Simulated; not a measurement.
The numbers below are computed, except where a source is named.
Pb2+, configuration [Hg]. Code: a radial shooting solver on a logarithmic mesh with Libxc functionals. Model: Dirac Kohn-Sham, PBE, spin-unpolarised, spherical densities, point nucleus.

Unscreened Slater integrals over Kohn-Sham orbitals (eV). Large and small components are both included. Empty in this configuration: 6p1/2.

F0(6s1/2,6s1/2): 11.256
F0(6s1/2,5d5/2): 13.250
G2(6s1/2,5d5/2): 2.9872
F0(6s1/2,5d3/2): 13.340
G2(6s1/2,5d3/2): 2.7280
F0(6s1/2,5p3/2): 13.832
G1(6s1/2,5p3/2): 1.1754
F0(6s1/2,6p1/2): 10.231
G1(6s1/2,6p1/2): 6.8145
F0(5d5/2,5d5/2): 18.740
F2(5d5/2,5d5/2): 9.7670
F4(5d5/2,5d5/2): 6.5062
F0(5d5/2,5d3/2): 19.063
F2(5d5/2,5d3/2): 9.9309
G2(5d5/2,5d3/2): 9.9142
G4(5d5/2,5d3/2): 6.6094
F0(5d5/2,5p3/2): 20.970
F2(5d5/2,5p3/2): 10.599
G1(5d5/2,5p3/2): 12.998
G3(5d5/2,5p3/2): 8.0763
F0(5d5/2,6p1/2): 11.521
G3(5d5/2,6p1/2): 1.5918
F0(5d3/2,5d3/2): 19.406
F2(5d3/2,5d3/2): 10.124
F0(5d3/2,5p3/2): 21.442
F2(5d3/2,5p3/2): 10.980
G1(5d3/2,5p3/2): 13.671
G3(5d3/2,5p3/2): 8.4990
F0(5d3/2,6p1/2): 11.579
G1(5d3/2,6p1/2): 1.7978
F0(5p3/2,5p3/2): 24.353
F2(5p3/2,5p3/2): 13.125
F0(5p3/2,6p1/2): 11.893
G2(5p3/2,6p1/2): 0.69098
F0(6p1/2,6p1/2): 9.4825

Timing: the calculation behind this took 0.23 s (wall time) on one thread (processor not recorded).
